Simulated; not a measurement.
Species: At XIV. Configuration: [Xe] 4f14 5d4.

All-electron calculation, Dirac Kohn-Sham, PBE, spin-unpolarised, spherical densities, finite nucleus; open shells are shared between the two j in proportion to 2j + 1; Fermi nuclear charge, rms radius 5.5391 fm. Program: a radial shooting solver on a logarithmic mesh with Libxc functionals.

Energy parts (eV):
| part | energy |
|---|---|
| total | -622257.93 |
| kinetic | 733846.67 |
| electron-nucleus | -1565349.05 |
| Hartree | 220313.01 |
| exchange-correlation | -11068.57 |

Orbitals (lengths in bohr, moments of r in powers of bohr; r(90%) holds 90 % of the orbital's charge):
[
 {"orbital": "1s1/2", "occ.": "2", "eigenvalue (eV)": "-95913.68", "<r^4>": "2.957e-07", "r(90%)": "0.0281", "small-component weight": "1.06e-01"},
 {"orbital": "2s1/2", "occ.": "2", "eigenvalue (eV)": "-17571.05", "<r^4>": "0.00004169", "r(90%)": "0.100", "small-component weight": "2.46e-02"},
 {"orbital": "2p1/2", "occ.": "2", "eigenvalue (eV)": "-16916.02", "<r^4>": "0.00002433", "r(90%)": "0.0872", "small-component weight": "2.48e-02"},
 {"orbital": "2p3/2", "occ.": "4", "eigenvalue (eV)": "-14316.10", "<r^4>": "0.00004100", "r(90%)": "0.0995", "small-component weight": "2.15e-02"},
 {"orbital": "3s1/2", "occ.": "2", "eigenvalue (eV)": "-4466.089", "<r^4>": "0.001495", "r(90%)": "0.244", "small-component weight": "8.35e-03"},
 {"orbital": "3p1/2", "occ.": "2", "eigenvalue (eV)": "-4167.412", "<r^4>": "0.001285", "r(90%)": "0.235", "small-component weight": "8.30e-03"},
 {"orbital": "3p3/2", "occ.": "4", "eigenvalue (eV)": "-3581.001", "<r^4>": "0.001883", "r(90%)": "0.259", "small-component weight": "7.36e-03"},
 {"orbital": "3d3/2", "occ.": "4", "eigenvalue (eV)": "-3091.748", "<r^4>": "0.001220", "r(90%)": "0.233", "small-component weight": "7.25e-03"},
 {"orbital": "3d5/2", "occ.": "6", "eigenvalue (eV)": "-2968.358", "<r^4>": "0.001365", "r(90%)": "0.239", "small-component weight": "7.00e-03"},
 {"orbital": "4s1/2", "occ.": "2", "eigenvalue (eV)": "-1230.846", "<r^4>": "0.03177", "r(90%)": "0.520", "small-component weight": "2.93e-03"},
 {"orbital": "4p1/2", "occ.": "2", "eigenvalue (eV)": "-1099.294", "<r^4>": "0.03306", "r(90%)": "0.526", "small-component weight": "2.83e-03"},
 {"orbital": "4p3/2", "occ.": "4", "eigenvalue (eV)": "-952.3978", "<r^4>": "0.04723", "r(90%)": "0.575", "small-component weight": "2.47e-03"},
 {"orbital": "4d3/2", "occ.": "4", "eigenvalue (eV)": "-738.3259", "<r^4>": "0.05237", "r(90%)": "0.592", "small-component weight": "2.27e-03"},
 {"orbital": "4d5/2", "occ.": "6", "eigenvalue (eV)": "-710.8404", "<r^4>": "0.05802", "r(90%)": "0.608", "small-component weight": "2.18e-03"},
 {"orbital": "4f5/2", "occ.": "6", "eigenvalue (eV)": "-431.6230", "<r^4>": "0.07321", "r(90%)": "0.644", "small-component weight": "1.84e-03"},
 {"orbital": "4f7/2", "occ.": "8", "eigenvalue (eV)": "-425.0172", "<r^4>": "0.07702", "r(90%)": "0.652", "small-component weight": "1.80e-03"},
 {"orbital": "5s1/2", "occ.": "2", "eigenvalue (eV)": "-409.7543", "<r^4>": "0.5979", "r(90%)": "1.08", "small-component weight": "8.97e-04"},
 {"orbital": "5p1/2", "occ.": "2", "eigenvalue (eV)": "-360.8412", "<r^4>": "0.7255", "r(90%)": "1.14", "small-component weight": "8.22e-04"},
 {"orbital": "5p3/2", "occ.": "4", "eigenvalue (eV)": "-327.3156", "<r^4>": "0.9957", "r(90%)": "1.23", "small-component weight": "7.22e-04"},
 {"orbital": "5d3/2", "occ.": "1.6", "eigenvalue (eV)": "-253.1804", "<r^4>": "1.571", "r(90%)": "1.38", "small-component weight": "5.87e-04"},
 {"orbital": "5d5/2", "occ.": "2.4", "eigenvalue (eV)": "-247.7621", "<r^4>": "1.705", "r(90%)": "1.41", "small-component weight": "5.67e-04"},
 {"orbital": "6s1/2", "occ.": "0", "eigenvalue (eV)": "-194.3004", "<r^4>": "7.295", "r(90%)": "2.01", "small-component weight": "3.40e-04"},
 {"orbital": "6p1/2", "occ.": "0", "eigenvalue (eV)": "-175.4862", "<r^4>": "9.205", "r(90%)": "2.13", "small-component weight": "3.12e-04"},
 {"orbital": "6p3/2", "occ.": "0", "eigenvalue (eV)": "-164.6840", "<r^4>": "11.68", "r(90%)": "2.26", "small-component weight": "2.87e-04"}
]

The highest occupied level is 5d5/2 at -247.76 eV. Summed over all electrons, <r^2> = 17.02 bohr^2, which gives a Langevin (diamagnetic) susceptibility term of -13.5 x 10^-6 cm^3/mol. For comparison, the ionisation energy in NIST's Atomic Spectra Database is 263 eV (theoretical). In exact Kohn-Sham theory the highest level is minus the ionisation energy, but local and semilocal functionals leave it too shallow, through self-interaction and a potential that decays too fast; potentials with the right tail come closer. The density falls to 0.001 e/bohr^3 at r = 2.14 bohr.

Beside tabulated values, note that spin-unpolarised runs miss the spin-polarisation part of the exchange energy of open shells.

The calculation behind this took 0.18 s of wall time on one thread (processor not recorded).
